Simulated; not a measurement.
The numbers below are computed, except where a source is named.
Q: All-electron atom: Bk in [Rn] 5f9 7s2. Code: a radial shooting solver on a logarithmic mesh with Libxc functionals. Model: Dirac Kohn-Sham, PBE, spin-unpolarised, spherical densities, finite nucleus; open shells fill j = l - 1/2 first; Fermi nuclear charge, rms radius 5.82 fm (estimated from 0.836 A^(1/3) + 0.57 fm).

Spin-orbit splittings of the eigenvalues, e(l+1/2) - e(l-1/2), with zeta = 2 splitting/(2l+1) and mean radii in bohr:

| shell | occ. | splitting (eV) | zeta (eV) | <r> j=l-1/2 | <r> j=l+1/2 |
|---|---|---|---|---|---|
| 2p | 6 | 4996 | 3331 | 0.04177 | 0.05270 |
| 3p | 6 | 1167 | 778.1 | 0.1271 | 0.1467 |
| 3d | 10 | 229.4 | 91.74 | 0.1260 | 0.1317 |
| 4p | 6 | 312.3 | 208.2 | 0.2909 | 0.3287 |
| 4d | 10 | 56.34 | 22.54 | 0.3234 | 0.3344 |
| 4f | 14 | ? | ? | 0.3190 | 0.3243 |
| 5p | 6 | 78.48 | 52.32 | 0.6221 | 0.7024 |
| 5d | 10 | 11.68 | 4.670 | 0.7745 | 0.8024 |
| 5f | 9 | 1.441 | 0.4117 | 1.233 | 1.293 |
| 6p | 6 | 12.04 | 8.027 | 1.493 | 1.771 |
| 6d | 0 | 0.3950 | 0.1580 | 3.609 | 4.100 |
| 7p | 0 | 0.5382 | 0.3588 | 5.537 | 6.718 |

Estimate the 4f splitting.

A: 15.33 eV (zeta = 4.380 eV).

The calculation behind this took 0.21 s (wall time) on one thread (processor not recorded).
